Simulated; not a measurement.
Consider the cleavage of the Zn–B bond: `[OH][Zn][B](F)F` + H₂S → `[OH][Zn][SH]` + `FBF`.

Program: an electronic-structure code. Geometries: PBE0-D4/def2-TZVP. ΔE: electronic, gas phase. CCSD(T)/CBS is the MP2 limit (def2-TZVPP, def2-QZVPP) plus CCSD(T) − MP2 in def2-TZVPP, frozen cores. This one scheme is used for every species. DFT in def2-TZVPP. Scalar relativity is left out up to krypton. One conformer a species, not always the lowest.

```csv
level,ΔE (kJ/mol)
BHLYP-D4,-104.8
MP2/def2-SVP,-99.5
CCSD/def2-SVP,-94.7
SCS-MP2/def2-TZVPP,-102.7
```

Question: What does CCSD(T)/CBS give? (Best estimate.)

Answer: the program gave: -104.2 kJ/mol. The listed levels differ from it by -0.6, 4.7, 9.5, 1.5 kJ/mol.

Largest T1 diagnostic among the species: 0.016.

From PBE to PBE0 (25 % exact exchange), in def2-TZVPP and without D4, ΔE moves by −10.1 kJ/mol. At CCSD(T), def2-SVP lies +12.0 kJ/mol from the extrapolated value and def2-TZVPP +6.7 kJ/mol.

CCSD(T)/CBS has its own doubt, a few kJ/mol, so smaller differences from it don't rank the levels.

Wall times of runs on species here: PBE0-D4/def2-TZVP vibrational analysis (4 runs), 2.9 to 66 s each. They ran on 2 to 4 threads of AMD EPYC 7R13 or Arm Neoverse V1 (where recorded). Some shared hosts; development build.
